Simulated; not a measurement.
Reactions of `[SiH3][S][AlH][SH]`.

Gas-phase electronic energies from the program, PBE0-D4/def2-TZVP geometries. CCSD(T)/CBS adds triple-zeta CCSD(T) − MP2 to the extrapolated MP2 energy (def2 sets, frozen cores). This one scheme is used for every species. Functionals use def2-TZVPP. For Br outer-core shells are correlated without core-valence functions, which leaves a few kJ/mol of doubt a bond. Scalar relativity is left out up to krypton. One conformer a species, not always the lowest.

| reaction | CCSD(T)/CBS(def2) (kJ/mol) |
| --- | --- |
| `[SiH3][S][AlH][SH]` + `NCS` → `NCS[SiH3]` + `[SH][AlH][SH]` | ? |
| `[SiH3][S][AlH][SH]` + `C[SiH](O)S` → `C[SiH](S)O[SiH3]` + `[SH][AlH][SH]` | -41 |
| `[SiH3][S][AlH][SH]` + `[NH2][Al]([NH2])[F]` → `[NH2][Al]([F])[NH][SiH3]` + `[SH][AlH][SH]` | 5 |
| `[SiH3][S][AlH][SH]` + `CBOC` → `C[O][AlH][S][SiH3]` + `CBS` | 37 |
| `[SiH3][S][AlH][SH]` + `C=CBr` → `[SiH3]/C=C/Br` + `[SH][AlH][SH]` | 56 |
| `[SiH3][S][AlH][SH]` + `CN(C)B[SiH3]` → `C[N](C)[AlH][SH]` + `[SiH3]BS[SiH3]` | ? |

(1) Fill in the missing values. (Best estimate.)

Largest T1 diagnostic: 0.015, for `[SiH3]BS[SiH3]`.

## Answers

(1) Computed: `[SiH3][S][AlH][SH]` + `NCS` → `NCS[SiH3]` + `[SH][AlH][SH]`: +7.4 kJ/mol; `[SiH3][S][AlH][SH]` + `CN(C)B[SiH3]` → `C[N](C)[AlH][SH]` + `[SiH3]BS[SiH3]`: +97.6 kJ/mol.

Wall-clock times of runs on species here: PBE0-D4/def2-TZVP vibrational analysis (10 runs), 29 s to 3.4 min each. They ran on 2 to 4 threads of various Arm Neoverse and Intel Xeon processors (where recorded). Some shared hosts; development build.
